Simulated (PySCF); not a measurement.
These are PBE-D3(BJ)/def2-TZVP // TPSS-D3(BJ)/def2-SVP (PySCF) values and carry that method's errors. All species are isolated molecules in the gas phase. One relaxed conformer stands for a flexible species; it need not be the lowest. 

Reference species: [Zn(N(CH3)2)2] (neutral, multiplicity 1).

The HOMO–LUMO gap comes out as 3.40 eV and the charge on the central atom (Mulliken) is 0.05 e. The coordination number is 2. The LUMO is -1.10 eV.

Changed species: [Zn(N(CH3)2)(Br)] (1 of 2 N(CH3)2 replaced by Br; the reference has 0 of 2 N(CH3)2 replaced by Br).

Task: What does the change do to the HOMO–LUMO gap, charge on the central atom (Mulliken), coordination number and LUMO?

Result: the HOMO–LUMO gap decreases by 0.38 eV, to 3.02 eV; the charge on the central atom (Mulliken) rises by 0.21 e, to 0.26 e; the coordination number is nearly the same; the LUMO drops by 0.79 eV, to -1.89 eV.
